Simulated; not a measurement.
Molecule: sum formula H3OBr (charge 0, singlet). 
Coordinates optimised at B3LYP-D3(BJ)/def2-TZVP:
```
O
H 1 0.9639
H 1 0.9639 2 106.03
H 1 1.8713 2 111.85 3 122.18
Br 4 1.4479 2 155.96 1 171.84
```

Basis-set convergence of Hartree-Fock and CCSD correlation energies (hartree) with the program. Valence correlation only, unless marked. No spin-orbit coupling. The frozen core is the preceding noble-gas configuration, with the filled d and f shells of earlier blocks. Non-relativistic.

```tsv
basis	functions	E(HF)	E(corr, CCSD)
def2-SVP	61	-2648.65275	-0.36020
def2-TZVPP	121	-2649.06723	-0.46362
def2-QZVPP	236	-2649.12068	-0.49944
```

Extrapolating the two largest sets (X = 3 and 4) as X^-3: E(corr) = (64·(-0.49944) - 27·(-0.46362))/37 = -0.5256 Eh, an estimate of the basis-set limit. The largest set recovers 95.0 % of it, the smallest 68.5 %.
